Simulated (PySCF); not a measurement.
C2H9AsGa2

C2H9AsGa2 is a small molecule, neutral, singlet. The structure, one conformer, was relaxed in the gas phase by PBE0-D3(BJ)/def2-SVP. No frequency run checks that it is a minimum.

SMILES: CC[As]([GaH2])[GaH2]

```
atom   x (Å)   y (Å)   z (Å)
 Ga1   2.104   0.083  -1.121
 As2   0.560  -1.358  -0.034
 Ga3  -1.134  -1.240  -1.694
  C4  -0.150  -0.297   1.492
  C5  -0.653   1.103   1.189
  H6   2.669   1.332  -0.350
  H7   2.620  -0.332  -2.543
  H8  -2.593  -0.828  -1.275
  H9  -0.783  -1.707  -3.150
 H10   0.665  -0.270   2.232
 H11  -0.949  -0.916   1.930
 H12  -1.486   1.084   0.468
 H13   0.143   1.736   0.768
 H14  -1.019   1.596   2.104
```

Shieldings: GIAO PBE0/pcSseg-1. Shifts are against computed references at the same level: C TMS (σ 184.4 ppm), H TMS (σ 31.27 ppm). Core levels by delta-SCF with SCAN, pcX-2 on the ionised atom and pcseg-1 elsewhere, spin-free X2C; from the vacuum level, for chosen atoms.

(1) Give the NMR and core-level values of the distinct atoms.

(2) Which of C4, C5 holds its core electrons tightest, and by how much against the loosest?

(3) By CAM-B3LYP/def2-SVPD (TDDFT singlets, Tamm-Dancoff triplets, ionisation by delta-SCF), where does absorption start, and what does vertical ionisation take?

Results:

(1) 
```
      atoms         bonded to  σ (ppm)  δ (ppm)  core level (eV)
    Ga1 Ga3        1 As + 2 H   1076.9        -                -
        As2        1 C + 2 Ga   1247.0        -                -
         C4  1 As + 1 C + 2 H    164.0     20.5        1s 290.37
         C5         1 C + 3 H    157.6     26.8        1s 290.63
      H6 H8              1 Ga    24.20     7.07                -
      H7 H9              1 Ga    24.44     6.83                -
    H10 H11               1 C    29.17     2.10                -
H12 H13 H14               1 C    29.71     1.56                -
```

Values are those of this one static structure, with the three H of a rotating XH3 group averaged; atoms that internal rotation interchanges would show their mean in an NMR spectrum.

(2) C5 (bonded to 1 C + 3 H), by 0.26 eV over C4 (bonded to 1 As + 1 C + 2 H).

(3) The lowest singlet lies at 3.94 eV (f 0.024), the strongest of the first 6 at 4.92 eV (f 0.173), the lowest triplet at 3.17 eV; vertical ionisation takes 8.45 eV.

Shieldings and excitations lack spin-orbit coupling, which matters at and next to atoms heavier than Zn.

Timing: 3 timed runs behind this (inputs of 14 atoms) took 22 s to 3.2 min of wall time each, on one thread of Arm Neoverse V2. Among them: PBE0/pcSseg-1 NMR shielding, 41 s; TDDFT CAM-B3LYP/def2-SVPD, 3.2 min. The times give a sense of scale, and aren't a controlled comparison. The hosts were shared, so the times are rough.
